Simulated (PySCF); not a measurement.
Compound: B2FGeH5.
SMILES: `B[B](F)[GeH3]`

The closed-shell ground state was solved at several levels (PySCF, density fitting, gas phase). Isolated species at its GFN2-xTB geometry, gas phase. The calculation is non-relativistic and has no spin–orbit coupling, an omission that weighs most on germanium.

```
                       level  basis functions  total energy (Eh)  HOMO (eV)  LUMO (eV)  gap (eV)  dipole (D)
         CAM-B3LYP/def2-SVPD              141         -2229.2217      -9.08      -1.25      7.83        0.87
B3LYP/pcJ-1 (pcSseg-1 on Ge)              172         -2229.3901      -7.57      -2.51      5.06        0.80
```

(1) Estimate the row for PBE0/pcSseg-1, a basis of 117 functions; the other rows only guide the guess.

(2) Over all these levels, which gives the widest orbital gap and which the narrowest?

(3) How far do the dipole and the HOMO energy spread over the levels?

Answers

(1) Total energy -2228.8657 Eh, HOMO -7.75 eV, LUMO -2.30 eV, gap 5.45 eV, dipole 0.78 D.

(2) CAM-B3LYP/def2-SVPD (range-separated hybrid) has the widest, 7.83 eV, and B3LYP/pcJ-1 (pcSseg-1 on Ge) (global hybrid, 20 % exact exchange) the narrowest, 5.06 eV. Functional and basis both differ between the two, so the spread mixes both effects.

(3) The dipole runs from 0.78 to 0.87 D (mean 0.81 D) and the HOMO from -9.08 to -7.57 eV.

Time and hardware: 3 timed runs behind this (inputs of 9 atoms) needed 8.1 to 30 s of wall time each, on one thread of Arm Neoverse V2. For example: PBE0/pcSseg-1 NMR shielding, 8.1 s; TDDFT CAM-B3LYP/def2-SVPD, 14 s. Each time covers all that its run computed. The hosts were shared, so the times are rough.
